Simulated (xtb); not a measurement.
Species: CHF3Se, SMILES `FC(F)(F)[SeH]` (charge 0, multiplicity 1).

Q: Give a relaxed geometry from GFN2-xTB in xtb.

A: Several could match; the one computed here: the end point of this relaxation (other conformers can exist; outside a Z-matrix the atoms follow the SMILES, hydrogens last).
Cartesian coordinates (Å) in one orientation:
```xyz
6

F     -0.704    -0.983    -0.810
C     -0.489     0.062    -0.015
F     -1.360     1.011    -0.323
F     -0.724    -0.335     1.233
Se     1.344     0.760    -0.221
H      1.933    -0.515     0.137
```
